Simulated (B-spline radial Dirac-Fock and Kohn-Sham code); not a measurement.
## Cf⁺: non-radiative channels of the K vacancy

System: the Cf⁺ ion, configuration [Rn] 5f10 7s1.

Calculated with a radial atomic solver, using one-electron (LDA, Dirac) transition rates at Dirac-Fock energies. Kinetic energies are configuration averages from the vacuum level; the two-hole energies are estimated from single-hole states. The rates lack the Breit term, which in heavy atoms raises K-L1L1 and K-L1L2.

| transition | kinetic energy (eV) | width (meV) | share (%) |
| --- | --- | --- | --- |
| K-L1L1 | 82537.3 | 250 | 10.8 |
| K-L1L2 | 83450.1 | 417 | 18.1 |
| K-L2L2 | 84246.8 | 22.8 | 1.0 |
| K-L1L3 | 88703.5 | 185 | 8.0 |
| K-L2L3 | 89544.0 | 394 | 17.1 |
| K-L3L3 | 94786.7 | 114 | 4.9 |
| K-L1M1 | 102006.1 | 104 | 4.5 |
| K-L1M2 | 102398.6 | 98.9 | 4.3 |
| K-L2M1 | 102903.3 | 69.4 | 3.0 |
| K-L1M3 | 103650.7 | 47.1 | 2.0 |
| K-L2M3 | 104553.8 | 85.0 | 3.7 |
| K-L1N1 | 107027.7 | 28.1 | 1.2 |
| K-L1N2 | 107214.4 | 26.9 | 1.2 |
| K-L3M1 | 108113.7 | 29.3 | 1.3 |
| K-L3M2 | 108512.4 | 70.8 | 3.1 |
| K-L3M3 | 109768.2 | 49.4 | 2.1 |

The listed channels hold 86 % of the non-radiative rate. Summed by principal shells, of 2.31 eV in all: KLL 59.9 %, KLM 26.1 %, KLN 7.0 %, KMM 2.7 %, KLO 1.8 %, KMN 1.4 %.
